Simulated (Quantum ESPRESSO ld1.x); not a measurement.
Input (ld1.x (Quantum ESPRESSO 7.5)):

```
 &input
    zed=92.0,
    iswitch=1,
    rel=1,
    dft='PW91',
    config='[Kr] 4d10 4f14 5s2 5p0 6s0 5d0 5f0',
    prefix='ld1',
    max_out_wfc=37,
    file_charge='ld1.rho',
 /
```

Output:

```
     Program LD1 v.7.5 starts

     --------------------------- All-electron run ----------------------------

     scalar relativistic calculation

     atomic number is 92.00
     dft =PW91   lsd =0 sic =0 latt =0  beta=0.20 tr2=1.0E-14
     Exchange-correlation= PW91
                           (   1   4   2   2   0   0   0)
     mesh =2141 r(mesh) =  99.30654 a.u. xmin = -8.00 dx = 0.00800
     1 Ry =  13.60569312 eV, c = 137.03599908

     n l     nl                  e(Ry)          e(Ha)          e(eV)
     1 0     1S 1( 2.00)     -8598.8806     -4299.4403   -116993.7307
     2 0     2S 1( 2.00)     -1659.0235      -829.5117    -22572.1641
     2 1     2P 1( 6.00)     -1388.1452      -694.0726    -18886.6780
     3 0     3S 1( 2.00)      -464.4389      -232.2195     -6319.0137
     3 1     3P 1( 6.00)      -389.2146      -194.6073     -5295.5349
     4 0     4S 1( 2.00)      -162.2053       -81.1027     -2206.9157
     4 1     4P 1( 6.00)      -137.3780       -68.6890     -1869.1225
     3 2     3D 1(10.00)      -324.4237      -162.2118     -4414.0092
     4 2     4D 1(10.00)      -112.5866       -56.2933     -1531.8189
     4 3     4F 1(14.00)       -86.4664       -43.2332     -1176.4347
     5 0     5S 1( 2.00)       -76.8499       -38.4250     -1045.5962
     5 1     5P 1( 0.00)       -67.7732       -33.8866      -922.1009
     6 0     6S 1( 0.00)       -45.5893       -22.7946      -620.2737
     5 2     5D 1( 0.00)       -57.9979       -28.9990      -789.1021
     5 3     5F 1( 0.00)       -47.9417       -23.9709      -652.2802

     final scf error:  6.4E-15 reached in  31 iterations

     Etot =  -55166.188399 Ry,  -27583.094200 Ha, -750574.230128 eV

     Ekin =   65095.989895 Ry,   32547.994947 Ha,  885676.062048 eV
     Encl = -135825.231985 Ry,  -67912.615992 Ha,-1847996.424747 eV
     Eh   =   16445.399625 Ry,    8222.699812 Ha,  223751.060579 eV
     Exc  =    -882.345934 Ry,    -441.172967 Ha,  -12004.928008 eV

     normalization and overlap integrals

     s(1S/1S) =  1.000000  <r> =   0.0136  <r2> =    0.0003  r(max) =   0.0081
     s(1S/2S) = -0.054265
     s(1S/3S) = -0.023743
     s(1S/4S) = -0.012144
     s(1S/5S) = -0.006750
     s(1S/6S) = -0.004515
     s(2S/2S) =  1.000000  <r> =   0.0572  <r2> =    0.0039  r(max) =   0.0481
     s(2S/3S) = -0.015649
     s(2S/4S) = -0.007606
     s(2S/5S) = -0.004174
     s(2S/6S) = -0.002779
     s(2P/2P) =  1.000000  <r> =   0.0534  <r2> =    0.0035  r(max) =   0.0413
     s(2P/3P) = -0.011782
     s(2P/4P) = -0.005481
     s(2P/5P) = -0.003014
     s(3S/3S) =  1.000000  <r> =   0.1476  <r2> =    0.0249  r(max) =   0.1362
     s(3S/4S) = -0.005660
     s(3S/5S) = -0.002976
     s(3S/6S) = -0.001955
     s(3P/3P) =  1.000000  <r> =   0.1518  <r2> =    0.0267  r(max) =   0.1395
     s(3P/4P) = -0.004662
     s(3P/5P) = -0.002453
     s(4S/4S) =  1.000000  <r> =   0.3175  <r2> =    0.1136  r(max) =   0.3031
     s(4S/5S) = -0.002189
     s(4S/6S) = -0.001379
     s(4P/4P) =  1.000000  <r> =   0.3408  <r2> =    0.1316  r(max) =   0.3231
     s(4P/5P) = -0.001851
     s(3D/3D) =  1.000000  <r> =   0.1380  <r2> =    0.0222  r(max) =   0.1142
     s(3D/4D) = -0.003448
     s(3D/5D) = -0.001763
     s(4D/4D) =  1.000000  <r> =   0.3508  <r2> =    0.1412  r(max) =   0.3257
     s(4D/5D) = -0.001488
     s(4F/4F) =  1.000000  <r> =   0.3407  <r2> =    0.1344  r(max) =   0.2798
     s(4F/5F) = -0.001059
     s(5S/5S) =  1.000000  <r> =   0.6122  <r2> =    0.4173  r(max) =   0.6030
     s(5S/6S) = -0.001012
     s(5P/5P) =  1.000000  <r> =   0.6626  <r2> =    0.4901  r(max) =   0.6533
     s(6S/6S) =  1.000000  <r> =   1.0071  <r2> =    1.1272  r(max) =   1.0473
     s(5D/5D) =  1.000000  <r> =   0.7115  <r2> =    0.5688  r(max) =   0.7020
     s(5F/5F) =  1.000000  <r> =   0.7601  <r2> =    0.6556  r(max) =   0.7484

     ------------------------ End of All-electron run ------------------------
```

Run on one thread of a shared host, so times are rough (Intel(R) Xeon(R) Processor @ 2.60GHz): 0.78 s of CPU time, 0.81 s wall, 31 iterations on 2141 mesh points.
